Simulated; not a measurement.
All-electron atom: Rb+ in [Kr]. All-electron calculation, Dirac Kohn-Sham, PBEsol, spin-unpolarised, spherical densities, point nucleus. Program: a radial shooting solver on a logarithmic mesh with Libxc functionals.

Unscreened Slater integrals over Kohn-Sham orbitals (eV). Large and small components are both included.

\begin{tabular}{lr}
integral & value \\ \hline
F0(4p3/2,4p3/2) & 14.247 \\
F2(4p3/2,4p3/2) & 7.4213 \\
F0(4p3/2,4p1/2) & 14.400 \\
G2(4p3/2,4p1/2) & 7.4931 \\
F0(4p3/2,4s1/2) & 15.382 \\
G1(4p3/2,4s1/2) & 10.178 \\
F0(4p3/2,3d5/2) & 18.653 \\
F2(4p3/2,3d5/2) & 3.8493 \\
G1(4p3/2,3d5/2) & 1.2442 \\
G3(4p3/2,3d5/2) & 1.1645 \\
F0(4p1/2,4p1/2) & 14.559 \\
F0(4p1/2,4s1/2) & 15.581 \\
G1(4p1/2,4s1/2) & 10.422 \\
F0(4p1/2,3d5/2) & 19.025 \\
G3(4p1/2,3d5/2) & 1.2247 \\
F0(4s1/2,4s1/2) & 16.869 \\
F0(4s1/2,3d5/2) & 21.579 \\
G2(4s1/2,3d5/2) & 1.7829 \\
F0(3d5/2,3d5/2) & 47.258 \\
F2(3d5/2,3d5/2) & 22.831 \\
F4(3d5/2,3d5/2) & 14.407 \\
\end{tabular}

Cost: the calculation behind this took 0.11 s on one thread (processor not recorded).
